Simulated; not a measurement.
Gas-phase electronic energies from the program, PBE0-D4/def2-TZVP geometries. CBS: MP2 limit from def2 TZ/QZ plus the TZ coupled-cluster correction, frozen cores. This one scheme is used for every species. Functionals use def2-TZVPP. HSE06 is defined as in plane-wave codes. One conformer a species, not always the lowest.

Consider the formal exchange of groups at a P–S bond: `[SiH3]NPS` + `C#CC` → `[SiH3]NP` + `CC#CS`.

```json
{"level": "r2SCAN0-D4", "ΔE (kJ/mol)": "69.9"}
{"level": "HSE06-D4", "ΔE (kJ/mol)": "68.7"}
{"level": "CAM-B3LYP", "ΔE (kJ/mol)": "63.4"}
{"level": "HF/def2-QZVPP", "ΔE (kJ/mol)": "63.6"}
```

Task: What does CCSD(T)/CBS give? (Estimate.)

Result: the program gave: +75.4 kJ/mol. The listed levels differ from it by -5.5, -6.7, -12.0, -11.8 kJ/mol.

Largest T1 diagnostic among the species: 0.013.

Leaving LDA and LC-ωPBE aside and taking each functional with its dispersion term where it has one, the values, not all of them listed here, spread over 5.5 kJ/mol, from CAM-B3LYP-D4 to ωB97M-V. The D4 term adds +6.0 kJ/mol with B3LYP and +3.2 kJ/mol with PBE0; it sums over pairs of atoms, weighted by their polarisabilities, and B3LYP, whose exchange is more repulsive, gets the larger term. At CCSD(T), def2-SVP lies −21.9 kJ/mol from the extrapolated value and def2-TZVPP −6.3 kJ/mol.

B3LYP here is the variant with VWN-RPA as its local correlation; programs differ in this.

CCSD(T)/CBS has its own doubt, a few kJ/mol and more with outer-core shells, so smaller differences from it don't rank the levels.

Wall-clock times of runs on species here (7 to 10 atoms): CCSD(T)/def2-SVP single point (4 runs), 0.45 to 4.1 s each; B3LYP-D4/def2-TZVPP single point (4 runs), 0.95 to 8 s each; wB97M-V/def2-TZVPP single point (4 runs), 2.6 to 19 s each; PBE0-D4/def2-TZVP vibrational analysis (4 runs), 21 s to 3.3 min each. They ran on 2 to 4 threads of Arm Neoverse V1 or Arm Neoverse V2. The hosts were shared with other jobs. The program was a development build.
